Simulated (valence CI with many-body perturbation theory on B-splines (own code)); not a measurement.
Values are calculated unless marked as measured or tabulated.
# Hyperfine factors and g values of Hs69+

Method: valence CI with perturbative core correlation (CI+MBPT): three valence electrons over a frozen Dirac-Fock core [Kr], radial functions for each j: 9 s, 9 p, 10 d, 8 f, 5 g, 3 h, 1 i, with the one-electron correlation potential Σ1, the two-electron term Σ2, the three-electron term Σ3, Breit, model QED; selected CI, second order for the rest (own B-spline code, finite nucleus).

No measured spectrum was set against this ion. As an estimate, large intervals hold to a few tenths of a per cent, small ones and those within an open d or f shell to about a per cent. The list stops below the first excitations out of the core. Only levels of the ground parity were solved; by the run's estimate the other parity begins above the list, which can be wrong where configurations are misplaced.

A/g_I is the dipole constant over the nuclear g factor μ/I (μ in nuclear magnetons, uniformly magnetised nucleus), B/Q the quadrupole constant per barn. Both hold the static response of the core; the bare values leave it out. Large factors of s and p1/2 electrons are usually good to 5 to 10 %; those of open d and f shells near neutrality can be off by tens of per cent, and small factors of p3/2, d and f electrons come from cancelling terms and can be off by a factor of two or in sign, in half-filled shells by more. B is blank for J = 1/2, where it vanishes, and for nearly pure S terms. Energies count from the lowest level.

Levels are named by their leading jj configuration (3d3/2^4 stands for four electrons in 3d with j = 3/2), which in mixed levels can hold well under half, so a name can repeat and another be missing. Letters in brackets count levels of one name in rising energy.

```tsv
Level	E (cm⁻¹)	g	A/g_I (MHz)	A/g_I bare	B/Q (MHz/b)	B/Q bare
(4d3/2^3) J=3/2	0	0.763	135000	133000	-108000	-105000
(4d3/2^2 4d5/2) J=5/2 [a]	1029400	1.060	72900	73900	-60200	-58800
(4d3/2^2 4d5/2) J=3/2	1057700	1.144	57000	58900	-11200	-10700
(4d3/2^2 4d5/2) J=9/2	1083900	1.017	84500	85200	105000	100000
(4d3/2^2 4d5/2) J=7/2	1088200	1.025	81900	82600	45500	43400
(4d3/2^2 4d5/2) J=1/2	1088400	1.757	-74100	-66400		
(4d3/2^2 4d5/2) J=5/2 [b]	1220400	1.189	48000	50300	174000	168000
```

Cost: the run behind this took 54 s of wall time on one thread of Arm Neoverse V1. The host was shared with other jobs, which can slow a run.
